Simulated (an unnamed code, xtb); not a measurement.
## Isomers of C4H6N2Se in order of energy

10 gas-phase structures of C4H6N2Se, from a drawn sample of its isomers (lower ones may exist). Each was relaxed with GFN2-xTB; where two conformers were screened, the lower at r2SCAN-D4/def2-SVP is listed:

A. `C[Se]c1cnc[nH]1`, a singlet
B. `CCc1c[se]nn1`, a singlet
C. `C[Se]c1ncc[nH]1`, a singlet
D. `Cc1nc[se]c1N`, a singlet
E. `CNc1cnc[se]1`, a singlet
F. `[SeH]Cc1cn[nH]c1`, a singlet
G. `C[Se]c1cc[nH]n1`, a singlet
H. `[SeH]Cc1ncc[nH]1`, a singlet
I. `CNc1cn[se]c1`, a singlet
J. `CCc1cn[se]n1`, a singlet

Problem. Estimate their order in r2SCAN-D4/def2-SVP energy at these geometries, lowest first.

Solution. Calculated order at r2SCAN-D4/def2-SVP: H (0.000), C (0.138), A (0.252), D (0.261), F (0.579), E (0.609), J (0.619), G (0.707), I (0.800), B (1.118) eV. Less than 1 kcal/mol parts A and D; F and E; E and J, so the order within those pairs means little.

Energies above the lowest of each column, in eV; the last columns are at PBE0-D3(BJ)/def2-SVP geometries and were run for some of them only (a dash: not run or not comparable):

| structure | GFN2-xTB | HF/STO-3G | r2SCAN-D4/def2-SVP | PBE0-D3(BJ)/def2-SVP | CCSD(T)/def2-SVP + ΔMP2/def2-TZVPP |
| --- | --- | --- | --- | --- | --- |
| H | 0.013 | 0.310 | 0.000 | 0.000 | 0.000 |
| C | 0.000 | 0.000 | 0.138 | 0.177 | 0.093 |
| A | 0.116 | 0.107 | 0.252 | 0.178 | 0.070 |
| D | 0.463 | 0.506 | 0.261 | 0.372 | 0.222 |
| F | 0.554 | 0.713 | 0.579 | 0.572 | – |
| E | 0.552 | 0.709 | 0.609 | – | – |
| J | 0.058 | 0.226 | 0.619 | – | – |
| G | 0.743 | 0.456 | 0.707 | – | – |
| I | 0.522 | 0.859 | 0.800 | – | – |
| B | 0.775 | 0.781 | 1.118 | – | – |

CCSD(T)/def2-SVP + ΔMP2/def2-TZVPP puts H lowest of those it was run on; GFN2-xTB picks C, HF/STO-3G picks C. CCSD(T)/def2-SVP + ΔMP2/def2-TZVPP orders those it was run on as H (0.000), A (0.070), C (0.093), D (0.222) eV. Less than 1 kcal/mol parts A and C, so the order within that pair means little. Some further structures that were screened fall inside this span and aren't listed. Flexible structures stand in one conformer each, not always the lowest. Frequencies (GFN2-xTB) were run for A, C, D, H alone. The ΔMP2 step shifts differences by up to 0.213 eV, which makes them less sure. ΔMP2 is the change of the MP2 energy from the smaller to the larger basis.

Over these structures GFN2-xTB departs from r2SCAN-D4/def2-SVP by 0.163 eV on average once a common shift is removed. The r2SCAN-D4/def2-SVP energy: about 2.2 s on a shared host (unnamed code).

Hardware for the timed runs behind this: 4 threads of Arm Neoverse V1. The machines were shared, and the unnamed code was a development build.
